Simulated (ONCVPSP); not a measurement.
# Transferability test, ONCV potential for protactinium

```
Element                 : protactinium
Generator               : ONCVPSP 4.0.1
Type                    : optimised norm-conserving Vanderbilt (ONCV)
Functional              : PBEsol
Relativity              : scalar-relativistic
Frozen core             : [Xe] 4f14 5d10
Valence charge          : 13
Reference configuration : 5f2 6s2 6p6 6d1 7s2
Partial waves           : 6s+7s: rc 2.60 bohr, ncon 4, nbas 8, qcut 4.9 1/bohr, 2 projectors; 6p: rc 3.15 bohr, ncon 5, nbas 9, qcut 5.1 1/bohr, 1 projector; 6d: rc 2.80 bohr, ncon 5, nbas 8, qcut 3.9 1/bohr, 2 projectors, debl 0.6 Ha; 5f: rc 1.50 bohr, ncon 3, nbas 8, qcut 13.6 1/bohr, 1 projector
Local potential         : polynomial inside 1.40 bohr (lpopt 5, dvloc0 4 Ha)
Core correction         : none
```

Energies are relative to the spin-unpolarised reference configuration 5f2 6s2 6p6 6d1 7s2; without spin polarisation the order of configurations can differ from experiment. Not all tests gave a result: 1 of 4 tests not solved or not reliable.

| valence configuration | charge | ΔE all-electron (eV) | error AE − PS (meV) |
| --- | --- | --- | --- |
| 5f2 6s2 6p6 6d1 7s1 | +1 | 6.628 | -3.8 |
| 5f2 6s2 6p6 6d1 7s0 | +2 | 18.441 | -11 |
| 5f2 6s2 6p6 6d1 7s1 7p1 | 0 | 3.133 | +234 |

Note: ghosts flagged at negative energy: s at -0.29 eV; no localised positive-energy state flagged. A true bound ghost makes a file unfit for plane-wave use.

The ONCVPSP run behind this needed 7.1 s of wall time on one thread (processor not recorded).
